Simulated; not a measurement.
Values are calculated unless marked as measured or tabulated.
All-electron atom: Fr80+ in [He] 2s2 2p3. Code: a radial shooting solver on a logarithmic mesh with Libxc functionals. Model: scalar-relativistic Kohn-Sham, OLYP, spin-polarised, spherical densities, finite nucleus; open shells are filled with parallel spins first (spin-orbit coupling, left out, can overturn this in heavy ions); Fermi nuclear charge, rms radius 5.6951 fm.

Local quantities along the radius. ELF = 1/(1 + alpha^2) is the electron localisation function; alpha = (tau - tau_W)/tau_unif compares the Pauli kinetic energy density with that of the uniform gas (summed over spins); -r V(r) is the screened charge that the Kohn-Sham potential of spin up presents (atomic units); 4 pi r^2 rho is in e/bohr. tau is taken from the large components.

r (bohr)	ELF	alpha	-r V(r)	4 pi r^2 rho
0.0008425	1.000	0.008848	86.84	12.67
0.001013	1.000	0.009411	86.79	16.36
0.001217	1.000	0.01013	86.73	20.98
0.001475	1.000	0.01112	86.67	27.00
0.001773	1.000	0.01237	86.59	34.05
0.002148	1.000	0.01411	86.50	42.89
0.002582	1.000	0.01639	86.39	52.79
0.003104	1.000	0.01957	86.27	63.96
0.003761	0.999	0.02436	86.11	76.58
0.004521	0.999	0.03121	85.94	88.93
0.005434	0.998	0.04177	85.74	100.5
0.006584	0.996	0.05977	85.50	110.3
0.007914	0.992	0.08938	85.25	115.9
0.009513	0.980	0.1425	84.96	116.5
0.01153	0.942	0.2480	84.63	111.1
0.01385	0.836	0.4431	84.28	100.8
0.01679	0.604	0.8103	83.88	87.49
0.02018	0.375	1.290	83.49	76.18
0.02426	0.286	1.580	83.12	70.37
0.02939	0.357	1.341	82.74	72.31
0.03533	0.569	0.8706	82.36	79.81
0.04246	0.772	0.5437	81.99	86.69
0.05145	0.870	0.3873	81.64	85.36
0.06185	0.895	0.3416	81.33	72.19
0.07434	0.882	0.3649	81.05	50.47
0.09007	0.814	0.4783	80.70	27.23
0.1083	0.633	0.7616	80.42	11.44
0.1312	0.286	1.578	80.48	3.288
0.1577	0.055	4.160	80.49	0.6736
0.1895	0.004	14.98	80.35	0.08739

On this mesh the ELF has minima near r = 0.024 bohr, which separate the shells, and maxima near 0.062 (0.90).

Time and hardware: the run behind this needed 0.07 s of wall time on one thread (processor not recorded).
